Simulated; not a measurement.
A set of 12 reactions (redistribution), with CCSD(T)/CBS values in kJ/mol:

```csv
reaction,ΔE
`CCOB(F)Cl` + `[CH3][GaH][N]=C=O` → `CCOB(C)F` + `O=C=[N][GaH][Cl]`,-52.6
`FC#C[TeH]` + `[SiH3]C1(Cl)CC1` → `ClC1([TeH])CC1` + `FC#C[SiH3]`,-31.7
`O[Si]([SiH3])(Cl)Cl` + `O[SiH]([SiH3])CCl` → `O[Si]([SiH3])([SiH3])Cl` + `O[SiH](Cl)CCl`,-5.9
`N#[C][Al]([F])[F]` + `C=C[CH2][SnH2][F]` → `C=C[CH2][Al]([F])[F]` + `N#[C][SnH2][F]`,29.7
`COB(C)O` + `CC(C)[O][Al]([F])[Cl]` → `COB(O)C(C)C` + `C[O][Al]([F])[Cl]`,44.9
`CCB(C)O` + `BC=C` → `CBCC` + `B/C=C/O`,175.6
`[O]=[W]([F])([F])([Cl])[Cl]` + `O[SiH](O)/C=C\[SiH2]F` → `[O]=[W]([F])([F])([F])[Cl]` + `O[SiH](O)/C=C\[SiH2]Cl`,20.2
`[F][Ga]([F])[O][SiH3]` + `BC=O` → `[F][GaH][O][SiH3]` + `O=CBF`,-81.8
`BCBCl` + `B[Si](C)(N)F` → `BCBN` + `B[Si](C)(F)Cl`,-81.7
`CCB(C)O` + `[BH2][GeH2][OH]` → `BB(C)CC` + `[OH][GeH2][OH]`,107.1
`CO[SiH](C)[SiH3]` + `C[O][Al]([F])[O]C` → `C[O][Al]([F])[O][SiH3]` + `CO[SiH](C)C`,-229.8
`[SiH3]B1CN1` + `CCB(Cl)Cl` → `ClB(Cl)B1CN1` + `CC[SiH3]`,16.9
```

Program: an electronic-structure code. Geometries: PBE0-D4/def2-TZVP. ΔE: electronic, gas phase. CCSD(T)/CBS adds triple-zeta CCSD(T) − MP2 to the extrapolated MP2 energy (def2 sets, frozen cores). This one scheme is used for every species. Double bonds are as drawn, so ΔE can hold a change between cis and trans. DFT in def2-TZVPP. B3LYP here is the variant with VWN-RPA as its local correlation; programs differ in this. def2 core potentials past Kr. For Ga, Ge, Sn, Te, W outer-core shells are correlated without core-valence functions, which leaves a few kJ/mol of doubt a bond. Scalar relativity is left out up to krypton. One conformer a species, not always the lowest.

Task: Give the mean, mean absolute and largest difference (level minus CCSD(T)/CBS, kJ/mol) for: PBE-D4, PBE0-D4, B3LYP-D4, ωB97X-V, ωB97M-V, PBE, r2SCAN, PBE0, B3LYP, HF/def2-TZVPP, SCS-MP2/def2-TZVPP, CCSD(T)/def2-TZVPP, HF/def2-QZVPP, MP2/def2-QZVPP. (An estimate is asked.)

Result: Computed: 
| level | mean | mean absolute | largest |
| --- | --- | --- | --- |
| PBE-D4 | -0.7 | 8.9 | 32.6 |
| PBE0-D4 | -1.3 | 6.1 | 21.2 |
| B3LYP-D4 | -1.4 | 4.2 | -12.8 |
| ωB97X-V | -2.0 | 5.4 | -13.8 |
| ωB97M-V | -2.6 | 3.9 | -10.2 |
| PBE | -0.7 | 9.0 | 31.8 |
| r2SCAN | -2.3 | 6.3 | -18.5 |
| PBE0 | -1.3 | 6.4 | 20.4 |
| B3LYP | -1.5 | 4.6 | -14.0 |
| HF/def2-TZVPP | -3.7 | 6.4 | -19.2 |
| SCS-MP2/def2-TZVPP | -0.4 | 2.7 | -7.8 |
| CCSD(T)/def2-TZVPP | 0.3 | 1.6 | 4.0 |
| HF/def2-QZVPP | -3.9 | 6.5 | -19.2 |
| MP2/def2-QZVPP | -0.2 | 3.7 | -13.5 |

The largest T1 diagnostic in the set is 0.021, for `BC=O` (customary mark 0.02).

CCSD(T)/CBS is a level of theory with its own doubt, and the functionals carry their triple-zeta basis error, so these figures describe this set and don't rank the functionals.

Wall-clock times of runs on species here (5 to 18 atoms): PBE-D4/def2-TZVPP single point (47 runs), 0.8 to 8.5 s each on 2 to 4 threads, plus one NVIDIA H100 GPU for 7 of the runs; wB97X-V/def2-TZVPP single point (47 runs), 2.1 to 30 s each on 2 to 4 threads, plus one NVIDIA H100 GPU for 7 of the runs; MP2/def2-QZVPP single point (44 runs), 3.4 to 55 s each on 2 to 4 threads, plus one NVIDIA H100 GPU for 8 of the runs; PBE0-D4/def2-TZVP vibrational analysis (34 runs), 27 s to 3.8 min each on 2 to 4 threads, plus one NVIDIA H100 GPU for 2 of the runs. They ran on various AMD EPYC, Arm Neoverse and Intel Xeon processors (where recorded). Some hosts and some GPUs were shared with other jobs. The program was a development build.
